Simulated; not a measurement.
Hs7+, 101 electrons, occupied as [Rn] 5f14 6d1.

Calculated with a radial shooting solver on a logarithmic mesh with Libxc functionals: Dirac Kohn-Sham, LDA (Slater exchange, Perdew-Wang correlation), spin-unpolarised, spherical densities, finite nucleus; open shells fill j = l - 1/2 first; Fermi nuclear charge, rms radius 5.97 fm (estimated from 0.836 A^(1/3) + 0.57 fm).

Energy parts (eV):
| part | energy |
|---|---|
| total | -1165469.14 |
| kinetic | 1599414.72 |
| electron-nucleus | -3159902.94 |
| Hartree | 412134.87 |
| exchange-correlation | -17115.78 |

Orbitals (lengths in bohr, moments of r in powers of bohr; r(max) is where P^2 peaks):
orbital  occ.  eigenvalue (eV)      <r^2>    r(max)
1s1/2       2        -173440.2  0.0001603  0.005816
2s1/2       2        -34689.06   0.002292   0.03717
2p1/2       2        -33750.22   0.001499   0.02482
2p3/2       4        -24927.79   0.002648   0.03612
3s1/2       2        -9256.101    0.01505    0.1064
3p1/2       2        -8800.459    0.01320   0.09712
3p3/2       4        -6685.614    0.01918    0.1191
3d3/2       4        -5966.700    0.01409   0.09030
3d5/2       6        -5588.485    0.01562   0.09580
4s1/2       2        -2644.982    0.06790    0.2357
4p1/2       2        -2424.883    0.06612    0.2300
4p3/2       4        -1831.198    0.09066    0.2707
4d3/2       4        -1485.857    0.08665    0.2567
4d5/2       6        -1386.275    0.09377    0.2675
4f5/2       6        -931.5369    0.08152    0.2197
4f7/2       8        -902.6949    0.08468    0.2243
5s1/2       2        -722.1199     0.2665    0.4718
5p1/2       2        -625.8366     0.2784    0.4774
5p3/2       4        -460.2766     0.3807    0.5556
5d3/2       4        -319.5473     0.4388    0.5782
5d5/2       6        -295.6446     0.4769    0.6012
5f5/2       6        -132.9902     0.7175    0.6637
5f7/2       8        -128.4096     0.7524    0.6773
6s1/2       2        -191.4204      1.151    0.9532
6p1/2       2        -158.3968      1.325     1.007
6p3/2       4        -125.4935      1.866     1.196
6d3/2       1         -85.4895      2.729     1.411
6d5/2       0         -82.0514      2.947     1.472

The highest occupied level is 6d3/2 at -85.489 eV. The density falls to 0.001 e/bohr^3 at r = 2.81 bohr. The electron density at the nucleus is 2.448e+07 e/bohr^3. Summed over all electrons, <r^2> = 35.71 bohr^2, which gives a Langevin (diamagnetic) susceptibility term of -28.3 x 10^-6 cm^3/mol. For comparison, the ionisation energy in NIST's Atomic Spectra Database is 91.7 eV (semi-empirical). In exact Kohn-Sham theory the highest level is minus the ionisation energy, but local and semilocal functionals leave it too shallow, through self-interaction and a potential that decays too fast; potentials with the right tail come closer.

Beside tabulated values, note that spin-unpolarised runs miss the spin-polarisation part of the exchange energy of open shells.

Run time: the run behind this took 0.27 s of wall time on one thread (processor not recorded).
